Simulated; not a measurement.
Methyldiphenylsulfonium 2,4-difluorobenzenesulfonate, `C[S+](c1ccccc1)c1ccccc1.O=S(=O)([O-])c1ccc(F)cc1F` was relaxed with PBE-D4 (def2-SVP) in these states: charge -1 doublet, neutral singlet. The geometries follow in no particular order.

Single mean-field runs in def2-SVP are fitted with def2-universal-jkfit.

A:

```xyz
42

C    -1.4332   -0.2639    0.0392
S    -0.0635    0.0284   -1.1884
C    -0.6777   -0.3901   -2.7463
C    -1.9821    0.0111   -3.2174
C    -2.4157   -0.4099   -4.4752
C    -1.6167   -1.2297   -5.3013
C    -0.3299   -1.6332   -4.8275
C     0.1309   -1.2285   -3.5830
C    -0.1091    1.8950   -1.1259
C     0.0160    2.5751   -2.3465
C     0.1787    3.9681   -2.3466
C     0.2624    4.6683   -1.1271
C     0.1640    3.9682    0.0843
C    -0.0336    2.5762    0.1023
H    -2.3369    0.2881   -0.2776
H    -1.0696    0.0552    1.0392
H    -1.5973   -1.3562    0.0224
H    -2.6144    0.6636   -2.5975
H    -3.4111   -0.0900   -4.8274
H    -1.9795   -1.5577   -6.2866
H     0.3104   -2.2742   -5.4549
H     1.1230   -1.5433   -3.2221
H    -0.0177    2.0038   -3.2878
H     0.2432    4.5095   -3.3039
H     0.4117    5.7596   -1.1255
H     0.2402    4.5056    1.0430
H    -0.1267    2.0468    1.0643
O    -0.2595    0.7654    2.8360
S     1.1806    0.3190    2.7113
O     2.1531    1.1758    3.4498
O     1.5642   -0.0501    1.3110
C     1.2175   -1.2713    3.6230
C     2.0160   -1.3835    4.7699
C     2.0928   -2.5796    5.5004
C     1.3502   -3.6780    5.0555
F     1.4069   -4.8438    5.7413
C     0.5437   -3.6101    3.9134
C     0.4926   -2.4001    3.2096
F    -0.2875   -2.3500    2.1166
H     2.5796   -0.4841    5.0620
H     2.7166   -2.6743    6.4007
H    -0.0329   -4.4809    3.5731
```

B:

Cartesian coordinates in Å:
```
C 1.2405 -0.7975 0.6439
S 0.6837 0.1786 -0.7783
C 2.1293 -0.0575 -1.8688
C 2.5182 -1.3124 -2.3688
C 3.6595 -1.3986 -3.1763
C 4.4018 -0.2431 -3.4803
C 4.0023 1.0046 -2.9800
C 2.8581 1.1030 -2.1705
C -0.5079 -0.8724 -1.6440
C -0.6632 -0.6410 -3.0212
C -1.6136 -1.3887 -3.7294
C -2.3969 -2.3446 -3.0631
C -2.2356 -2.5453 -1.6843
C -1.2932 -1.8048 -0.9534
H 1.6832 -1.7449 0.2879
H 0.3612 -0.9524 1.3186
H 1.9938 -0.1613 1.1437
H 1.9240 -2.2110 -2.1438
H 3.9716 -2.3757 -3.5747
H 5.2965 -0.3188 -4.1164
H 4.5795 1.9097 -3.2210
H 2.5291 2.0771 -1.7769
H -0.0460 0.1058 -3.5421
H -1.7433 -1.2160 -4.8083
H -3.1451 -2.9273 -3.6212
H -2.8641 -3.2737 -1.1509
H -1.2239 -1.9243 0.1408
O -1.3250 -1.1559 2.1317
S -2.0114 0.1368 1.7351
O -3.4714 0.0237 1.5077
O -1.2469 0.8542 0.6355
C -1.8133 1.2192 3.1752
C -2.9526 1.6906 3.8429
C -2.8416 2.5289 4.9613
C -1.5623 2.8915 5.3997
F -1.4322 3.6954 6.4713
C -0.4018 2.4428 4.7548
C -0.5480 1.6091 3.6422
F 0.5694 1.1783 3.0232
H -3.9313 1.3754 3.4511
H -3.7253 2.9051 5.4953
H 0.5942 2.7373 5.1117
```

Judge from the bond lengths which geometry belongs to which state (an estimate).

A is the charge -1 doublet (S2–C3 1.726 Å, S2–C9 1.868 Å, C1–S2 1.862 Å); B is the neutral singlet (S2–C3 1.826 Å, S2–C9 1.810 Å, C1–S2 1.813 Å).

At PBE-D4/def2-SVP the highest occupied level of the relaxed charge -1 doublet lies above zero (up to 0.71 eV). By energy differences its removal costs 1.11 eV (each at its own geometry, to the charge 0 singlet, at PBE0-D4/def2-TZVP).

Cost: of two timed runs behind this (PBE-D4/def2-SVP relaxation; inputs of 42 atoms), the shorter took 63 s of wall time and the longer 77 s, on one NVIDIA H100 GPU, with 2 threads of AMD EPYC 7R13. Launch command: `dft run in.yaml --threads 2 --pin off --events-out ev --progress --plain --max-ram 32768MiB --backend cuda --devices 0, --max-vram 18GiB`. The hosts and some GPUs were shared with other jobs. The program was a development build.
